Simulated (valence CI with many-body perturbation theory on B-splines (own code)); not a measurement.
# From CI to CI+MBPT in Og CV

Computed by configuration interaction combined with many-body perturbation theory (CI+MBPT): four valence electrons over a frozen Dirac-Fock core [Ne], a basis of 11 s, 11 p, 9 d, 7 f, 5 g, 2 h, 1 i functions for each j, with the one-electron correlation potential Σ1, the two-electron term Σ2, the three-electron term Σ3, Breit, model QED; selected CI, second order for the rest (own B-spline code, finite nucleus).

No measured spectrum was set against this ion. As an estimate, large intervals hold to a few tenths of a per cent, small ones and those within an open d or f shell to about a per cent. The start configuration was taken from a lighter ion of the sequence.

Each rung adds one term. CI alone is the Dirac-Coulomb CI over the frozen core; QED comes last and gives the full result, which names the levels. Energies are above (3s^2 3p1/2^2) J=0 on the same rung, in eV.

Levels are named by their leading jj configuration (3d3/2^4 stands for four electrons in 3d with j = 3/2), which in mixed levels can hold well under half, so a name can repeat and another be missing. Letters in brackets count levels of one name in rising energy.

| Level | CI alone |
| --- | --- |
| (3s^2 3p1/2 3p3/2) J=1 | 4119.8 |
| (3s^2 3p1/2 3p3/2) J=2 | 4134.7 |
| (3s 3p1/2^2 3p3/2) J=2 | 4442.4 |
| (3s 3p1/2^2 3p3/2) J=1 | 4486.5 |
| (3s^2 3p1/2 3d3/2) J=2 | 4528.5 |
| (3s^2 3p1/2 3d3/2) J=1 | 4622.0 |
| (3s 3p1/2^2 3d3/2) J=1 | 4856.4 |
| (3s 3p1/2^2 3d3/2) J=2 | 4874.0 |
| (3s^2 3p1/2 3d5/2) J=2 | 5265.3 |
| (3s^2 3p1/2 3d5/2) J=3 | 5274.8 |
| (3s 3p1/2^2 3d5/2) J=3 | 5589.7 |
| (3s 3p1/2^2 3d5/2) J=2 | 5617.4 |
| (3s^2 3p3/2^2) J=2 | 8274.6 |
| (3s^2 3p3/2^2) J=0 | 8308.8 |
| (3s 3p1/2 3p3/2^2) J=2 [a] | 8539.8 |
| (3s 3p1/2 3p3/2^2) J=3 | 8580.4 |

Question: What do these energies become with core correlation, Breit and QED?

Answer: (3s^2 3p1/2 3p3/2) J=1 4073.3 (-46.48); (3s^2 3p1/2 3p3/2) J=2 4085.8 (-48.93); (3s 3p1/2^2 3p3/2) J=2 4400.5 (-41.88); (3s 3p1/2^2 3p3/2) J=1 4443.9 (-42.65); (3s^2 3p1/2 3d3/2) J=2 4470.5 (-57.93); (3s^2 3p1/2 3d3/2) J=1 4568.1 (-53.89); (3s 3p1/2^2 3d3/2) J=1 4809.0 (-47.43); (3s 3p1/2^2 3d3/2) J=2 4824.3 (-49.72); (3s^2 3p1/2 3d5/2) J=2 5200.2 (-65.18); (3s^2 3p1/2 3d5/2) J=3 5205.8 (-68.98); (3s 3p1/2^2 3d5/2) J=3 5528.6 (-61.14); (3s 3p1/2^2 3d5/2) J=2 5558.4 (-59.03); (3s^2 3p3/2^2) J=2 8182.4 (-92.24); (3s^2 3p3/2^2) J=0 8219.5 (-89.39); (3s 3p1/2 3p3/2^2) J=2 [a] 8453.1 (-86.67); (3s 3p1/2 3p3/2^2) J=3 8488.4 (-92.00).

Question: How does the ionisation energy move along the ladder, and which term matters most?

Answer: CI alone 22594, + Σ1 22596, + Σ2 22597, + Σ3 22597, + Breit 22526, + QED 22517 eV. The largest step is Breit, -71 eV.

The calculation behind this took 3.8 min (wall time) on one thread of Arm Neoverse V2. The host was shared with other jobs.
